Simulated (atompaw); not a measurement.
What one change does to a pseudopotential (Ra (Z = 88), PAW (atompaw))

```
Element                 : radium (Ra)
Generator               : atompaw 4.2.0.5
Type                    : PAW
Functional              : PBE
Relativity              : scalar-relativistic
Frozen core             : [Rn]
Valence charge          : 2
Reference configuration : 6d1 7s1 7p0
Partial waves           : 7s (bound): rc 3.00 bohr; 7s channel at 0.1 Ry: rc 3.00 bohr; 7p (bound, empty): rc 3.00 bohr; 7p channel at 1.2 Ry: rc 3.00 bohr; 6d (bound): rc 3.00 bohr; 6d channel at 2.7 Ry: rc 3.00 bohr
Local potential         : vpsmatchnc scheme with l = 3 at 0 Ry, radius 2.20 bohr
Core correction         : smooth core density matched at 1.85 bohr
Augmentation charge     : sinc compensation charge, radius 2.45 bohr; PAW radius 3.00 bohr; waves and projectors: custom polynom vanderbiltortho
```

All-electron outer shells of the reference configuration (PBE, scalar-relativistic, ld1.x):

```json
{"shell": "6s", "level (eV)": "-34.49", "outermost node (bohr)": "0.86", "outermost maximum (bohr)": "1.53"}
{"shell": "6p", "level (eV)": "-16.17", "outermost node (bohr)": "0.98", "outermost maximum (bohr)": "1.84"}
{"shell": "7s", "level (eV)": "-3.12", "outermost node (bohr)": "2.00", "outermost maximum (bohr)": "4.10"}
{"shell": "6d", "level (eV)": "-1.13", "outermost node (bohr)": "1.22", "outermost maximum (bohr)": "3.07"}
{"shell": "7p", "level (eV)": "-0.98", "outermost node (bohr)": "2.58", "outermost maximum (bohr)": "5.96"}
```

Change: local potential bessel scheme, radius 2.20 bohr.

Cutoffs: the cutoffs (Ry, on a coarse ladder) from which the occupation-weighted sum of valence levels, in a spherical-Bessel basis at the reference potential, stays within 10 and 1 mRy of its value at 400 Ry; they do not see the model core or the augmentation charge, which bear on the density cutoff.

Problem. What does the change do?

Solution. Both files are so soft that the ladder of cutoffs tells neither apart; both files keep a bound ghost (p, s); the range in which the d phases agree widens (upper end 3.1 → 4.2).

```csv
quantity,base,changed
"cutoff, loose",6 Ry,6 Ry
"cutoff, tight",8 Ry,8 Ry
bound ghosts,"s, p","s, p"
s: phases at 3.02 bohr within 0.05 rad from the reference energy up to (Ry; the scan ends near 5),4.6,4.4
p: phases at 3.02 bohr within 0.05 rad from the reference energy up to (Ry; the scan ends near 5),to the end of the scan,to the end of the scan
d: phases at 3.02 bohr within 0.05 rad from the reference energy up to (Ry; the scan ends near 5),3.1,4.2
lowest overlap eigenvalue by channel,"s 0.30, p 0.81, d 0.97","s 0.61, p 0.86, d 0.97"
```

 A true bound ghost makes a file unfit for plane-wave use even where its test errors are small: the radial tests pick states by their node count and pass the ghost by. The cutoffs see the waves, projectors and local potential, not the compensation charge or the core.

Cost: two timed runs behind this needed 13 s of wall time each, on one thread (processor not recorded).
